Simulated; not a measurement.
The numbers below are computed, except where a source is named.
The curium ion Cm93+, 3 electrons, occupied as [He] 2s1 (the NIST ground configuration).

Level of theory: non-relativistic Kohn-Sham, LDA (Slater exchange, Perdew-Wang correlation), spin-unpolarised, spherical densities, point nucleus; relativity is left out, which matters for an element this heavy; without spin polarisation the odd electron is poorly described (a radial shooting solver on a logarithmic mesh with Libxc functionals).

Energy parts (hartree):
| part | energy |
|---|---|
| total | -10260.4981 |
| kinetic | 10260.1247 |
| electron-nucleus | -20627.7139 |
| Hartree | 166.3337 |
| exchange-correlation | -59.2426 |

Orbitals (lengths in bohr, moments of r in powers of bohr; r(max) is where P^2 peaks; r(90%) holds 90 % of the orbital's charge):
| orbital | occ. | eigenvalue (hartree) | r(90%) | <r> | r(max) |
|---|---|---|---|---|---|
| 1s | 2 | -4503.514 | 0.0279 | 0.01570 | 0.01045 |
| 2s | 1 | -1106.759 | 0.0964 | 0.06334 | 0.05518 |

The highest occupied level is 2s at -30116 eV. Virial ratio -V/T = 2.00004.

Run time: the calculation behind this took 0.02 s of wall time on one thread (processor not recorded).
